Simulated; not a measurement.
Reaction (silylene formation by 1,1-elimination): `C#C[SiH](F)OC` → acetylene + `CO[Si]F`

Isolated molecules relaxed with PBE0-D4/def2-TZVP; ΔE leaves out vibrations. CBS: MP2 limit from def2 TZ/QZ plus the TZ coupled-cluster correction, frozen cores. This one scheme is used for every species. DFT in def2-TZVPP. One conformer a species, not always the lowest.

`C#C[SiH](F)OC`:

Cartesian coordinates in Å:
```
C 0.327 -2.597 -0.003
C 0.638 -1.451 -0.214
Si 1.083 0.276 -0.584
F 2.133 0.721 0.529
O -0.228 1.221 -0.556
C -1.227 1.243 0.443
H 0.058 -3.611 0.186
H 1.711 0.429 -1.904
H -1.523 0.229 0.732
H -0.876 1.777 1.330
H -2.097 1.763 0.040
```

`C#C`:

```xyz
4

C     0.159    0.100    0.568
C    -0.159   -0.100   -0.568
H     0.441    0.279    1.579
H    -0.441   -0.279   -1.579
```

`CO[Si]F`:

```xyz
7

C    -0.049   -0.599    0.560
O    -0.888    0.221   -0.231
Si   -0.580    1.392   -1.320
F     1.040    1.445   -1.326
H     1.006   -0.379    0.387
H    -0.285   -0.435    1.613
H    -0.245   -1.645    0.317
```

| species | LDA (SPW92) energy (Eh) |
| --- | --- |
| `C#C[SiH](F)OC` | -578.63650 |
| `C#C` | -76.62047 |
| `CO[Si]F` | -501.94602 |

Question: Work out ΔE.

Answer: ΔE = (-76.62047) + (-501.94602) − (-578.63650) = 0.07001 Eh = +43.9 kcal/mol. CCSD(T)/CBS gives +43.0 kcal/mol.

Largest T1 diagnostic among the species: 0.014.

From BLYP to BHLYP (50 % exact exchange), in def2-TZVPP and without D4, ΔE moves by +10.1 kcal/mol. At CCSD(T), def2-SVP lies −3.8 kcal/mol from the extrapolated value and def2-TZVPP −0.7 kcal/mol.

Wall-clock times of runs on species here (4 to 11 atoms): CCSD(T)/def2-SVP single point (3 runs), 0.25 to 8 s each; PBE0-D4/def2-TZVPP single point (3 runs), 0.4 to 3.5 s each; PBE0-D4/def2-TZVP relaxation (3 runs), 2.4 to 39 s each; CCSD(T)/def2-TZVPP single point (3 runs), 1.1 s to 4.5 min each; PBE0-D4/def2-TZVP vibrational analysis (3 runs), 6 s to 3.2 min each. They ran on 2 to 4 threads of Arm Neoverse V1 (where recorded). Some hosts were shared, so the times are rough. The program was a development build.
